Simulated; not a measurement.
Isolated molecules relaxed with PBE0-D4/def2-TZVP; ΔE leaves out vibrations. CCSD(T)/CBS adds triple-zeta CCSD(T) − MP2 to the extrapolated MP2 energy (def2 sets, frozen cores). This one scheme is used for every species. Functionals use def2-TZVPP. B3LYP here is the variant with VWN-RPA as its local correlation; programs differ in this. Scalar relativity is left out up to krypton. Each species was taken in one conformer, which may not be the lowest.

Consider the substitution at a C–C bond: `CC[CH2][Zn][CH3]` + H–F → `[CH3][Zn][CH2]F` + `CC`.

| level | ΔE (kJ/mol) | difference from CCSD(T)/CBS |
| --- | --- | --- |
| r2SCAN-D4 | 49.6 | -15.9 |
| PBE0-D4 | 55.9 | -9.6 |
| B3LYP-D4 | 44.9 | -20.6 |
| ωB97M-V | 50.9 | -14.6 |
| PBE | 43.2 | -22.3 |
| PBE0 | 49.5 | -16.0 |
| B3LYP | 33.6 | -31.9 |
| HF/def2-TZVPP | 30.8 | -34.7 |
| SCS-MP2/def2-TZVPP | 62.6 | -2.9 |
| CCSD/def2-TZVPP | 59.1 | -6.4 |
| CCSD(T)/def2-TZVPP | 62.8 | -2.7 |
| HF/def2-QZVPP | 30.6 | -34.9 |
| MP2/def2-QZVPP | 77.1 | 11.6 |
| SCS-MP2/def2-QZVPP | 64.2 | -1.3 |
| MP2/CBS(def2) | 78.3 | 12.8 |
| CCSD/CBS(def2) | 61.7 | -3.8 |
| CCSD(T)/CBS | 65.5 | 0 |

Largest T1 diagnostic among the species: 0.013.

From PBE to PBE0 (25 % exact exchange), in def2-TZVPP and without D4, ΔE moves by +6.3 kJ/mol. In def2-TZVPP, CCSD(T) changes the Hartree–Fock value by +32.0 kJ/mol (the triples alone add +3.7 kJ/mol) and MP2 changes it by +44.8 kJ/mol. The D4 term adds +11.3 kJ/mol with B3LYP and +6.3 kJ/mol with PBE0; it sums over pairs of atoms, weighted by their polarisabilities, and B3LYP, whose exchange is more repulsive, gets the larger term.

CCSD(T)/CBS has its own doubt, a few kJ/mol, so smaller differences from it don't rank the levels.

Wall times of runs on species here (2 to 15 atoms): PBE0-D4/def2-TZVPP single point (4 runs), 0.15 to 4.7 s each on 2 to 4 threads, plus one NVIDIA H100 GPU for one of the runs; CCSD(T)/def2-QZVPP single point (2 runs), 0.75 s to 4.8 min each on 2 threads. They ran on AMD EPYC 7R13 or Intel Xeon 6975P-C (where recorded). Some hosts and some GPUs were shared, so the times are rough. The program was a development build.
